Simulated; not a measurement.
All-electron atom: Lr98+ in [He] 2s2 2p1. Method: scalar-relativistic Kohn-Sham, PBE, spin-polarised, spherical densities, finite nucleus; open shells are filled with parallel spins first (spin-orbit coupling, left out, can overturn this in heavy ions); Fermi nuclear charge, rms radius 5.95 fm (estimated from 0.836 A^(1/3) + 0.57 fm); computed with a radial shooting solver on a logarithmic mesh with Libxc functionals.

Unscreened Slater integrals over Kohn-Sham orbitals (cm^-1). They are taken over the spin-up orbitals.

integral,value
"F0(2p,2p)",4496400
"F2(2p,2p)",2108700
"F0(2p,2s)",4348000
"G1(2p,2s)",2550500
"F0(2p,1s)",6175000
"G1(2p,1s)",1161300
"F0(2s,2s)",4280400
"F0(2s,1s)",6183000
"G0(2s,1s)",713160
"F0(1s,1s)",1.8696e+07

Derived for the open shells (J is the average intra-shell exchange parameter used in DFT+U). 2p: J = F2/5 = 421700 cm^-1.

Time and hardware: the run behind this took 0.08 s (wall time) on one thread (processor not recorded).
